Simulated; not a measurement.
`B[CH2][SnH2][Cl]` + HBr → `[Cl][SnH2][Br]` + `BC`  (ligand exchange at the Sn–C bond)

Gas-phase electronic energies from the program, PBE0-D4/def2-TZVP geometries. CCSD(T)/CBS is the MP2 limit (def2-TZVPP, def2-QZVPP) plus CCSD(T) − MP2 in def2-TZVPP, frozen cores. This one scheme is used for every species. DFT in def2-TZVPP. Elements past krypton have def2 core potentials. For Br, Sn outer-core shells are correlated without core-valence functions, which leaves a few kJ/mol of doubt a bond. Scalar relativity is left out up to krypton. One conformer a species, not always the lowest.

| level | ΔE (kcal/mol) |
| --- | --- |
| r2SCAN-D4 | -21.8 |
| r2SCAN | -22.1 |

(1) What does CCSD(T)/CBS give? (An estimate is asked.)

Largest T1 diagnostic among the species: 0.012.

## Answers

(1) The calculation gave: -20.4 kcal/mol. The listed levels differ from it by -1.4, -1.7 kcal/mol.

From PBE to PBE0 (25 % exact exchange), in def2-TZVPP and without D4, ΔE moves by −1.1 kcal/mol. In def2-TZVPP, CCSD(T) changes the Hartree–Fock value by +9.8 kcal/mol (the triples alone add +1.2 kcal/mol) and MP2 changes it by +9.8 kcal/mol. The D4 term adds +1.3 kcal/mol with B3LYP and +0.7 kcal/mol with PBE0; it sums over pairs of atoms, weighted by their polarisabilities, and B3LYP, whose exchange is more repulsive, gets the larger term.

B3LYP here is the variant with VWN-RPA as its local correlation; programs differ in this.

CCSD(T)/CBS has its own doubt, a few kJ/mol and more with outer-core shells, so smaller differences from it don't rank the levels.

Wall times of runs on species here (2 to 10 atoms): PBE0-D4/def2-TZVPP single point (4 runs), 0.5 to 6 s each on 2 to 4 threads; PBE0-D4/def2-TZVP vibrational analysis (3 runs), 3.5 s to 1.7 min each on 2 threads. They ran on AMD EPYC 7R13 or Arm Neoverse V1 (where recorded). Some hosts were shared, so the times are rough. The program was a development build.
